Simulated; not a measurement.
Two isomers of C2H8O2Si: A = `CO[SiH](C)O`, B = `C[SiH2]C(O)O`.

Gas-phase electronic energies from the program, PBE0-D4/def2-TZVP geometries. CBS: MP2 limit from def2 TZ/QZ plus the TZ coupled-cluster correction, frozen cores. DFT in def2-TZVPP. One conformer a species, not always the lowest.

Question: Which is lower in electronic energy at CCSD(T)/CBS, and by how much? (Estimate.)

Answer: Computed: A, by 66.8 kcal/mol.

Question: Give E(B) − E(A) in kcal/mol with MP2/def2-TZVPP, HF/def2-TZVPP, CCSD(T)/def2-TZVPP, PBE-D4, ωB97M-V, PBE0-D4, CCSD/def2-TZVPP. (An estimate is asked.)

Answer: the program gave: MP2/def2-TZVPP 68.5, HF/def2-TZVPP 71.6, CCSD(T)/def2-TZVPP 66.0, PBE-D4 59.8, ωB97M-V 65.4, PBE0-D4 62.7, CCSD/def2-TZVPP 67.1. None reverses the order clearly.

Largest T1 diagnostic: 0.011.

From PBE to PBE0 (25 % exact exchange), in def2-TZVPP and without D4, E(B) − E(A) moves by +2.8 kcal/mol. In def2-TZVPP, CCSD(T) changes the Hartree–Fock value by −5.6 kcal/mol (the triples alone add −1.0 kcal/mol) and MP2 changes it by −3.1 kcal/mol.

Wall times of runs on species here: CCSD(T)/def2-TZVPP single point (2 runs), 9.6 s to 2 min each. They ran on 2 to 4 threads of AMD EPYC 7R13 or Intel Xeon Platinum 8488C, plus one NVIDIA H100 GPU for one of the runs. Shared hosts and GPUs; development build.
